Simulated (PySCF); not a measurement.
B(H)2(F)(HNMe2) (C2H9BFN), SMILES FB.CNC (of its parts, which are bonded in the computed structure), neutral, multiplicity 1.

Coordinates come from a PBE-D3(BJ)/def2-SVP optimisation. The structure was generated by enumeration; whether it is a known compound was not checked.

Two levels are set side by side: PBE/def2-TZVP (PySCF) and PBE0/def2-TZVP (PySCF). Same geometry, gas phase. Differences are taken from unrounded values.

```
quantity                      PBE0
---------------------------  -----
orbital gap (eV)              7.89
highest occupied level (eV)  -7.41
lowest empty level (eV)       0.48
dipole moment (D)             5.50
mean polarisability (bohr³)   51.4
```

Q: What does PBE give, and how far is it from PBE0? (The exact figures need the calculation; the answer reports its results.)

A: 
```tsv
quantity	PBE	PBE minus PBE0
orbital gap (eV)	5.55	-2.33
highest occupied level (eV)	-5.93	1.48
lowest empty level (eV)	-0.38	-0.85
dipole moment (D)	5.39	-0.12
mean polarisability (bohr³)	53.5	2.1
```

PBE's occupied levels lie high since its potential decays too fast outside the molecule; exact exchange lowers them and widens the gap. Loosely held outer electrons make PBE densities more polarisable. Differences between two approximate levels are no errors against the true value.

Rough cost on one machine, each run with all the roots and properties that it gave: PBE0 against PBE within a factor of 2.
